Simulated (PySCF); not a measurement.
# Rn⁺ (radon, charge +1) across methods

[Xe] 4f14 5d10 6s2 6p5, 2P determinant. Calculation: PySCF 2.14, in x2c-TZVPPall with one added diffuse shell each of s, p, d, f type (12s8p7d4f, 99 functions); the spin-free X2C one-electron Hamiltonian (Gaussian nucleus).

```tsv
method	E (hartree)	mean ε 6s β (eV)	mean ε 6p α (eV)	mean ε 6p β (eV)	Σ⟨r²⟩ (bohr²)	⟨S²⟩
PBE0	-23561.94	-32.070	-17.656	-16.859	64.68	0.753
M06	-23562.36	-31.264	-17.214	-16.457	65.13	0.752
UHF	-23555.65586	-36.396	-20.675	-19.582	65.15	0.758
M06-L	-23561.15	-29.950	-16.076	-15.395	65.01	0.752
LDA	-23548.43	-30.590	-16.482	-15.811	64.72	0.751
B97-3	-23561.58	-32.096	-17.619	-16.831	64.63	0.753
r2SCAN	-23562.12	-30.678	-16.750	-15.907	64.68	0.755
PBE	-23562.29	-30.214	-16.328	-15.607	64.82	0.752
```

Spin-orbit coupling, absent here, splits the open shell strongly.
